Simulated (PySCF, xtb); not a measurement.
CH9NOSi3, SMILES [SiH2]1O[SiH2]N[C@@H]1[SiH3]. Other conformers were not sampled.

Harmonic wavenumbers (cm⁻¹) from GFN2-xTB (xtb) at its own minimum, in rising order: 50, 115, 127, 172, 250, 361, 374, 451, 482, 501, 507, 557, 568, 593, 636, 667, 674, 757, 771, 791, 797, 803, 819, 841, 867, 957, 1074, 1106, 1203, 1309, 2203, 2248, 2252, 2265, 2276, 2296, 2302, 2845, 3471.

What does PBE0-D3(BJ)/def2-SVP run with PySCF 2.14.0 give at its own minimum? (Estimate from the structure and the level; the computed values follow.)

51, 121, 140, 185, 234, 327, 383, 450, 532, 573, 615, 640, 688, 705, 718, 765, 794, 811, 845, 913, 935, 948, 964, 982, 983, 1019, 1072, 1113, 1255, 1340, 2214, 2216, 2220, 2235, 2242, 2247, 2252, 2984, 3635. Paired by order, the mean absolute difference is 66 cm⁻¹ and the zero-point energies are 59.1 and 62.0 kcal/mol.
